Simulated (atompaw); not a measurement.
**Plane-wave convergence, PAW (atompaw) potential for thorium**

| Quantity | Value |
| --- | --- |
| Element | Th (Z = 90) |
| Generator | atompaw 4.2.0.5 |
| Type | PAW |
| Functional | PBEsol |
| Relativity | scalar-relativistic |
| Frozen core | [Xe] 4f14 5d10 6s2 |
| Valence charge | 10 |
| Reference configuration | 5f0 6p6 6d2 7s2 7p0 |
| Partial waves | 7s (bound): rc 3.00 bohr; 7s channel at 4.75 Ry: rc 2.75 bohr; 6p (bound): rc 2.35 bohr; 7p (bound, empty): rc 3.00 bohr; 6d (bound): rc 3.00 bohr; 6d channel at 2.7 Ry: rc 3.00 bohr; 5f (bound, empty): rc 1.80 bohr; 5f channel at 3.15 Ry: rc 3.00 bohr |
| Local potential | troulliermartins scheme with l = 4 at 1 Ry, radius 2.55 bohr |
| Core correction | smooth core density matched at 2.45 bohr |
| Augmentation charge | sinc compensation charge, radius 2.90 bohr; PAW radius 3.00 bohr; waves and projectors: modrrkj vanderbiltortho |

The pseudo-atom Hamiltonian at the reference potential is diagonalised in spherical Bessel functions j_l(qr) that vanish at 20 bohr, with q² up to the cutoff. All-electron valence levels (Ry): 7s -0.3269, 6p -1.7161, 7p -0.0903, 6d -0.2281, 5f -0.2821.

Task: How do the lowest levels (Ry) of each channel move with the cutoff, and are there ghosts?

Result:

| cutoff (Ry) | s #1 | s #2 | p #1 | p #2 | p #3 | d #1 | d #2 | f #1 | Σ f·Δε (mRy) |
| --- | --- | --- | --- | --- | --- | --- | --- | --- | --- |
| 8 | -6.1558 | -0.3266 | -1.7027 | -0.0897 | 0.0504 | -0.2275 | 0.0500 | 0.0856 | 82.7 |
| 10 | -6.3545 | -0.3268 | -1.7144 | -0.0902 | 0.0503 | -0.2278 | 0.0500 | 0.0661 | 11.1 |
| 12 | -6.4462 | -0.3269 | -1.7158 | -0.0902 | 0.0503 | -0.2279 | 0.0500 | 0.0422 | 2.7 |
| 15 | -6.4888 | -0.3269 | -1.7158 | -0.0902 | 0.0503 | -0.2280 | 0.0500 | -0.0095 | 2.0 |
| 18 | -6.5085 | -0.3269 | -1.7160 | -0.0902 | 0.0503 | -0.2280 | 0.0500 | -0.0696 | 0.9 |
| 21 | -6.5103 | -0.3269 | -1.7161 | -0.0902 | 0.0503 | -0.2280 | 0.0500 | -0.1454 | 0.3 |
| 25 | -6.5105 | -0.3269 | -1.7161 | -0.0902 | 0.0503 | -0.2281 | 0.0500 | -0.2355 | 0.1 |
| 400 | -6.5110 | -0.3269 | -1.7161 | -0.0902 | 0.0503 | -0.2281 | 0.0500 | -0.2821 | 0.0 |

Result: ghost state, extra bound levels that the all-electron valence spectrum of the same l lacks: s at -88.6 eV (a true bound ghost makes a file unfit for plane-wave use); 10 mRy is reached at 12 Ry and 1 mRy at 18 Ry.

The cutoffs count occupied waves only; the empty 5f level needs 30 Ry at the loose tolerance.

The atompaw run behind this took 15 s on one thread (processor not recorded).
